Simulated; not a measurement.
Consider the formal exchange of groups at the Si–S bond: `[SiH3]SS` + `BCCl` → `BC([SiH3])Cl` + `SS`.

Computed with an electronic-structure code on PBE0-D4/def2-TZVP structures; ΔE is electronic, products minus reactants. CCSD(T)/CBS adds triple-zeta CCSD(T) − MP2 to the extrapolated MP2 energy (def2 sets, frozen cores). This one scheme is used for every species. Each species was taken in one conformer, which may not be the lowest.

`[SiH3]SS`:

```xyz
7

Si    0.518   -0.865   -0.080
S    -1.065    0.229   -1.024
S    -1.469    1.505    0.548
H     0.031   -1.496    1.169
H     1.651    0.044    0.224
H     0.940   -1.901   -1.058
H    -0.606    2.485    0.220
```

`BCCl`:

```xyz
7

B     0.498    0.789   -0.086
C    -0.278   -0.532    0.138
Cl   -1.486   -0.978   -1.096
H     1.309    1.085    0.744
H     0.316    1.496   -1.029
H    -0.791   -0.496    1.106
H     0.431   -1.364    0.223
```

`BC([SiH3])Cl`:

Cartesian coordinates in Å:
```
B 0.531 -1.009 -1.028
C -0.002 0.385 -0.696
Si -0.241 0.412 1.203
Cl -1.581 0.844 -1.403
H -0.174 -1.863 -1.473
H 1.669 -1.247 -0.745
H 0.708 1.194 -0.891
H -0.818 1.730 1.557
H 1.073 0.232 1.873
H -1.165 -0.677 1.603
```

`SS`:

```xyz
4

S    -0.317    1.027    0.334
S     0.401   -0.360   -0.988
H    -1.353    0.320    0.825
H     1.270   -0.986   -0.171
```

```csv
species,CCSD/def2-TZVPP energy (Eh)
`[SiH3]SS`,-1086.91376
`BCCl`,-524.90114
`BC([SiH3])Cl`,-815.15222
`SS`,-796.64462
```

(1) Work out ΔE.

Largest T1 diagnostic among the species: 0.012.

Answers

(1) ΔE = (-815.15222) + (-796.64462) − (-1086.91376) − (-524.90114) = 0.01806 Eh = +11.3 kcal/mol. CCSD(T)/CBS gives +11.6 kcal/mol.

From BLYP to BHLYP (50 % exact exchange), in def2-TZVPP and without D4, ΔE moves by +0.9 kcal/mol. Leaving LDA and LC-ωPBE aside and taking each functional with its dispersion term where it has one, the values, not all of them listed here, spread over 1.4 kcal/mol, from revPBE-D4 to BHLYP-D4. LDA lies −1.8 kcal/mol from PBE without D4.

Wall-clock times of runs on species here (4 to 10 atoms): revPBE-D4/def2-TZVPP single point (4 runs), 0.55 to 4.8 s each; PBE-D4/def2-TZVPP single point (4 runs), 0.65 to 5 s each; PBE0-D4/def2-TZVPP single point (4 runs), 0.65 to 7.5 s each; BHLYP-D4/def2-TZVPP single point (4 runs), 0.7 to 8 s each; CCSD(T)/def2-TZVPP single point (4 runs), 2.1 s to 2.2 min each; PBE0-D4/def2-TZVP vibrational analysis (4 runs), 11 s to 4.4 min each. They ran on 2 threads of various Arm Neoverse and Intel Xeon processors. The hosts were shared with other jobs. The program was a development build.
